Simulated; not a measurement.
Values are calculated unless marked as measured or tabulated.
Species: Ti2+. Configuration: [Ar] 3d(up 1, down 1) (spins set by hand, not the high-spin state). Level of theory: non-relativistic Kohn-Sham, SCAN, spin-polarised, spherical densities, point nucleus; meta-GGA in the generalised Kohn-Sham scheme (a radial shooting solver on a logarithmic mesh with Libxc functionals).

Unscreened Slater integrals over Kohn-Sham orbitals (cm^-1). They are taken over the spin-up orbitals.

integral,value
"F0(3d,3d)",142760
"F2(3d,3d)",65584
"F4(3d,3d)",40713
"F0(3d,3p)",159730
"F2(3d,3p)",74887
"G1(3d,3p)",93448
"G3(3d,3p)",56106
"F0(3d,3s)",164100
"G2(3d,3s)",70335
"F0(3p,3p)",182690
"F2(3p,3p)",91932
"F0(3p,3s)",188510
"G1(3p,3s)",125550
"F0(3s,3s)",194950

Derived for the open shells (J is the average intra-shell exchange parameter used in DFT+U). 3d: Racah B = F2/49 - 5 F4/441 = 876.9 cm^-1, C = 35 F4/441 = 3231 cm^-1, C/B = 3.68, F4/F2 = 0.621, J = (F2 + F4)/14 = 7593 cm^-1.

Timing: the calculation behind this needed 0.12 s (wall time) on one thread (processor not recorded).
